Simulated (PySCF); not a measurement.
**Multinuclear NMR of DMI[e]**

Atom-mapped SMILES (the numbers label the heavy atoms): `[CH3:1][N:2]1[CH2:3][CH2:4][N:5]([CH3:6])[C:7]1=[O:8]`. Each H is labelled by its parent atom.

PySCF calculation with structure optimised with GFN2-xTB and shieldings: GIAO PBE0/pcSseg-1; no relativistic terms, no solvent, one conformer, averaged over atoms made equivalent by symmetry, fast rotation or ring inversion.

Q: Where does ¹⁵N resonate?

A: 
```
atoms          environment  σ (ppm)  δ (ppm)
N2/N5  amide-type nitrogen    176.9   -311.1
```

Shieldings were converted by a linear fit to measured shifts: ¹⁵N (scatter 6.3 ppm rms vs CH3NO2, solution or neat liquid). A few per cent of atoms miss by over 2 rms, more outside the fitted compound classes.

On a 300 MHz spectrometer ¹⁵N resonates near 30.4 MHz, so 1 ppm is 30.4 Hz.

Q: What are the ¹⁷O shifts?

A: 
```
atoms                 environment  σ (ppm)  δ (ppm)
   O8  amide-type carbonyl oxygen     62.0    210.2
```

Shieldings were converted by a linear fit to measured shifts: ¹⁷O (scatter 10.7 ppm rms, 12.2 ppm with the 3 outliers that the fit left out vs liquid water, solution or neat liquid). Occasional misses reach two or three times the rms, and more in compound classes unlike the fitted ones.

On a 500 MHz spectrometer ¹⁷O resonates near 67.8 MHz, so 1 ppm is 67.8 Hz.

The PBE0/pcSseg-1 NMR shielding run behind this (18 atoms in its input) took 21 s of wall time on one thread of Arm Neoverse V2, with a peak memory of 0.84 GiB. The host was shared with other jobs, which can slow a run.
